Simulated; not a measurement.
Q: Cf3+, 95 electrons, occupied as [Rn] 5f9 (the NIST ground configuration). All-electron calculation, scalar-relativistic Kohn-Sham, PBE, spin-polarised, spherical densities, point nucleus; open shells are filled with parallel spins first (spin-orbit coupling, left out, can overturn this in heavy ions). Program: a radial shooting solver on a logarithmic mesh with Libxc functionals. Some entries of the table are withheld. Estimate them.

| orbital | occ. | eigenvalue (hartree) | <1/r> (bohr^-1) | r(max) (bohr) |
|---|---|---|---|---|
| 1s down | 1 | -4992.978 | 139.0 | 0.007183 |
| 1s up | 1 | -4992.978 | 139.0 | 0.007183 |
| 2s up | 1 | -957.7193 | 32.76 | 0.04361 |
| 2s down | 1 | -957.7186 | 32.76 | 0.04361 |
| 2p up | 3 | -775.2531 | 26.21 | 0.03807 |
| 2p down | 3 | -775.2523 | 26.21 | 0.03807 |
| 3s up | 1 | -247.4169 | 11.98 | 0.1240 |
| 3s down | 1 | -247.3923 | 11.98 | 0.1240 |
| 3p up | 3 | -197.5697 | 10.16 | 0.1286 |
| 3p down | 3 | -197.5435 | 10.16 | 0.1286 |
| 3d up | 5 | -158.8376 | 9.354 | 0.1055 |
| 3d down | 5 | -158.8170 | 9.355 | 0.1055 |
| 4s up | 1 | -66.10394 | 5.244 | 0.2754 |
| 4s down | 1 | -66.08829 | 5.243 | 0.2754 |
| 4p up | 3 | -49.88418 | 4.520 | 0.2978 |
| 4p down | 3 | -49.87139 | 4.520 | 0.2978 |
| 4d up | 5 | -35.13873 | 4.080 | 0.3003 |
| 4d down | 5 | -35.12437 | 4.080 | 0.3003 |
| 4f up | 7 | -20.04150 | 3.741 | 0.2577 |
| 4f down | 7 | -20.01815 | 3.742 | 0.2577 |
| 5s up | 1 | -15.92502 | 2.410 | 0.5632 |
| 5s down | 1 | -15.85003 | 2.416 | 0.5625 |
| 5p up | 3 | -10.77705 | 2.052 | 0.6300 |
| 5p down | 3 | -10.68026 | 2.058 | 0.6290 |
| 5d up | 5 | (1) | 1.722 | 0.7041 |
| 5d down | 5 | (2) | 1.727 | 0.7024 |
| 6s up | 1 | -3.15887 | 1.036 | (3) |
| 6s down | 1 | -3.05817 | 1.026 | (4) |
| 6p up | 3 | -1.92042 | 0.8133 | (5) |
| 6p down | 3 | -1.84866 | 0.8001 | (6) |
| 5f up | 7 | -1.25404 | 1.185 | 0.8648 |
| 5f down | 2 | -1.14359 | 1.170 | 0.8639 |

A: 
(1) 5d up eigenvalue (hartree): -5.78967
(2) 5d down eigenvalue (hartree): -5.67606
(3) 6s up r(max) (bohr): 1.179
(4) 6s down r(max) (bohr): 1.182
(5) 6p up r(max) (bohr): 1.420
(6) 6p down r(max) (bohr): 1.432

The calculation behind this took 0.49 s (wall time) on one thread (processor not recorded).
